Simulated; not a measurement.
Results of a calculation; reference values are marked as such.
Species: As16+. Configuration: [Ne] 3s2 3p5. Level of theory: scalar-relativistic Kohn-Sham, PBE, spin-polarised, spherical densities, point nucleus; open shells are filled with parallel spins first (a radial shooting solver on a logarithmic mesh with Libxc functionals).

Normalised radial functions P(r) = r R(r), r in bohr:

```
   r/bohr * 3p up (the largest magnitude, 1.53, reaches the edge; | marks zero)
 0.001523                             *
 0.001905                             *
 0.002384                             *
 0.002982                             *
 0.003701                             *
  0.00463                             *
 0.005793                             *
 0.007247                             *
 0.009067                             |*
  0.01134                             |*
  0.01408                             |*
  0.01761                             | *
  0.02204                             |  *
  0.02757                             |   *
  0.03449                             |     *
  0.04315                             |       *
  0.05355                             |         *
    0.067                             |            *
  0.08382                             |              *
   0.1049                             |               *
   0.1312                             |             *
   0.1641                             |         *
   0.2053                             | *
   0.2548                      *      |
   0.3188           *                 |
   0.3989    *                        |
    0.499  *                          |
   0.6243      *                      |
    0.781              *              |
   0.9694                      *      |
    1.213                          *  |
    1.517                            *|
```

3p up: eigenvalue -614.35 eV, 1 radial node at r = 0.217 bohr, <r> = 0.518 bohr, 90 % of the charge inside 0.770 bohr.

Run time: the run behind this needed 0.1 s of wall time on one thread (processor not recorded).
